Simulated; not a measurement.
Results of a calculation; reference values are marked as such.
The magnesium ion Mg8+, 4 electrons, occupied as [He] 2s2 (the NIST ground configuration). Code: a radial shooting solver on a logarithmic mesh with Libxc functionals. Model: scalar-relativistic Kohn-Sham, PW91, spin-polarised, spherical densities, point nucleus.

Normalised radial functions P(r) = r R(r), r in bohr:

r	1s	2s
0.007483	0.5574	0.1739
0.009067	0.6621	0.2065
0.01107	0.7888	0.2458
0.01342	0.9286	0.2891
0.01626	1.0867	0.3378
0.01986	1.2703	0.3939
0.02406	1.4626	0.4520
0.02916	1.6663	0.5123
0.03561	1.8829	0.5742
0.04315	2.0842	0.6278
0.0527	2.2712	0.6704
0.06386	2.4100	0.6896
0.07737	2.4885	0.6764
0.0945	2.4844	0.6153
0.1145	2.3818	0.4987
0.1387	2.1765	0.3162
0.1695	1.8633	0.0536
0.2053	1.4947	-0.2588
0.2488	1.1020	-0.6051
0.3039	0.7200	-0.9573
0.3682	0.4227	-1.2322
0.4461	0.2141	-1.3866
0.5449	0.0871	-1.3756
0.6603	0.0294	-1.1998
0.8	0.0076	-0.9113
0.9771	0.0013	-0.5796
1.184	0.0002	-0.3128
1.435	0.0000	-0.1354
1.752	0.0000	-0.0424

1s: eigenvalue -1573.6 eV, 0 radial nodes, <r> = 0.130 bohr, 90 % of the charge inside 0.231 bohr. 2s: eigenvalue -309.80 eV, 1 radial node at r = 0.176 bohr, <r> = 0.572 bohr, 90 % of the charge inside 0.876 bohr.

The calculation behind this took 0.06 s of wall time on one thread (processor not recorded).
